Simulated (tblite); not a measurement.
Species: C5H6NSi (doublet state).
Atom-mapped SMILES: `[N:1]#[C:2][Si@H:3]1[CH:4][CH:5]=[CH:6][CH2:7]1` (hydrogens: H8 on Si3; H9 on C4; H10 on C5; H11 on C6; H12, H13 on C7)
Bond orders are those of one Lewis drawing.

Computed with GFN2-xTB (tblite), gas phase: L-BFGS steps from a force-field or distance-geometry start until the largest atomic force falls under 0.01 eV/Å.

Step 4: E = -496.7409 eV
```
atom  x, y, z in Å  |  force x, y, z in eV/Å
N1      3.6880   -0.6292   -0.1290    0.824  -0.222  -0.191
C2      2.6203   -0.3263    0.1251   -0.365   0.121   0.169
Si3     0.8921    0.1575    0.5482    0.412  -0.212   0.136
C4      0.0631    1.3079   -0.6214   -0.432   0.254   0.987
C5     -1.2813    0.9056   -0.5873   -0.168   0.297  -0.052
C6     -1.5383   -0.3662   -0.1662   -0.233  -0.399  -0.002
C7     -0.3476   -1.2062    0.1211   -0.121   0.083   0.019
H8      0.7436    0.6151    1.9344    0.207  -0.126   0.128
H9      0.3277    2.3358   -0.5167   -0.099   0.594  -0.850
H10    -2.1024    1.5727   -0.8042    0.047   0.079  -0.282
H11    -2.5446   -0.7416   -0.0194    0.174   0.035  -0.058
H12    -0.0399   -1.6869   -0.8105    0.018  -0.262   0.171
H13    -0.4851   -1.9376    0.9081   -0.266  -0.242  -0.174
```

Step 5: E = -496.8835 eV
```
atom  x, y, z in Å  |  force x, y, z in eV/Å
N1      3.7022   -0.6327   -0.1324    1.957  -0.537  -0.465
C2      2.6441   -0.3321    0.1248   -1.740   0.494   0.465
Si3     0.9058    0.1494    0.5536    0.295  -0.151   0.164
C4      0.0354    1.3291   -0.5542   -0.209   0.489   0.541
C5     -1.2969    0.9106   -0.5917    0.368  -0.178   0.328
C6     -1.5474   -0.3719   -0.1728    0.275   0.045  -0.101
C7     -0.3549   -1.2048    0.1218   -0.017  -0.063   0.116
H8      0.7547    0.6092    1.9420    0.255  -0.175   0.120
H9      0.3224    2.3656   -0.5696   -0.197   0.131  -0.628
H10    -2.0949    1.5758   -0.8188   -0.412   0.332  -0.402
H11    -2.5367   -0.7407   -0.0208   -0.349  -0.191  -0.030
H12    -0.0388   -1.7026   -0.7982    0.010  -0.162   0.087
H13    -0.4994   -1.9545    0.8984   -0.238  -0.034  -0.193
```

Step 6: E = -496.9977 eV
```
atom  x, y, z in Å  |  force x, y, z in eV/Å
N1      3.7307   -0.6397   -0.1393    1.275  -0.332  -0.304
C2      2.6694   -0.3381    0.1265   -1.279   0.330   0.316
Si3     0.9228    0.1385    0.5633    0.026   0.076   0.089
C4      0.0010    1.3679   -0.4628    0.102   0.612  -0.028
C5     -1.3104    0.9140   -0.5912    0.635  -0.139   0.542
C6     -1.5523   -0.3773   -0.1828    0.377   0.251  -0.068
C7     -0.3630   -1.2055    0.1247    0.160  -0.165   0.113
H8      0.7727    0.5987    1.9537    0.301  -0.229   0.136
H9      0.3114    2.3998   -0.6447   -0.337  -0.495  -0.201
H10    -2.0931    1.5854   -0.8438   -0.524   0.265  -0.412
H11    -2.5353   -0.7440   -0.0230   -0.537  -0.290  -0.064
H12    -0.0373   -1.7240   -0.7816    0.010  -0.030  -0.008
H13    -0.5210   -1.9753    0.8832   -0.208   0.146  -0.110
```

Step 7: E = -497.0390 eV
```
atom  x, y, z in Å  |  force x, y, z in eV/Å
N1      3.7446   -0.6428   -0.1426    0.280  -0.048  -0.055
C2      2.6761   -0.3401    0.1278   -0.359   0.062   0.071
Si3     0.9275    0.1366    0.5679   -0.059   0.189   0.020
C4     -0.0086    1.3913   -0.4303    0.151   0.175  -0.106
C5     -1.3082    0.9173   -0.5845    0.282   0.113   0.430
C6     -1.5510   -0.3782   -0.1863    0.174   0.205   0.018
C7     -0.3631   -1.2081    0.1268    0.159  -0.059   0.037
H8      0.7836    0.5915    1.9600    0.302  -0.238   0.150
H9      0.3022    2.4036   -0.6741   -0.261  -0.338  -0.090
H10    -2.0981    1.5910   -0.8583   -0.237  -0.010  -0.287
H11    -2.5409   -0.7487   -0.0250   -0.272  -0.185  -0.133
H12    -0.0366   -1.7320   -0.7758    0.025   0.002  -0.047
H13    -0.5319   -1.9808    0.8765   -0.186   0.131  -0.008
```

Q: Estimate the geometry and energy of step 8. (The exact step hangs on the optimiser's Hessian estimate; all steps are aligned on step 7, rigid shifts and turns removed.)

A: E = -497.0601 eV, largest force 0.400 eV/Å
```
atom  x, y, z in Å  |  force x, y, z in eV/Å
N1      3.7514   -0.6437   -0.1440   -0.326   0.118   0.098
C2      2.6779   -0.3414    0.1285    0.199  -0.084  -0.080
Si3     0.9285    0.1398    0.5703   -0.018   0.157   0.013
C4     -0.0102    1.4043   -0.4162    0.099  -0.166  -0.075
C5     -1.3037    0.9234   -0.5739   -0.094   0.186   0.259
C6     -1.5486   -0.3762   -0.1869   -0.032   0.095   0.099
C7     -0.3601   -1.2099    0.1282    0.071   0.078  -0.026
H8      0.7949    0.5833    1.9661    0.289  -0.229   0.156
H9      0.2929    2.4000   -0.6902   -0.126  -0.036  -0.099
H10    -2.1036    1.5921   -0.8704    0.012  -0.181  -0.158
H11    -2.5473   -0.7539   -0.0290    0.042  -0.050  -0.192
H12    -0.0357   -1.7359   -0.7738    0.034   0.017  -0.050
H13    -0.5408   -1.9812    0.8735   -0.150   0.096   0.054
```

The energy changes by -0.0211 eV. The first-order estimate −F·Δx gives -0.0314 eV and the mean of the old and new forces, exact on a quadratic surface, -0.0212 eV. The step makes an angle of 48° with the force vector and moves no atom by more than 0.019 Å.

The cost below is that of the whole relaxation. Time: 0.34 s of wall time. Hardware: one thread of an Arm Neoverse V2, no GPU (shared host).
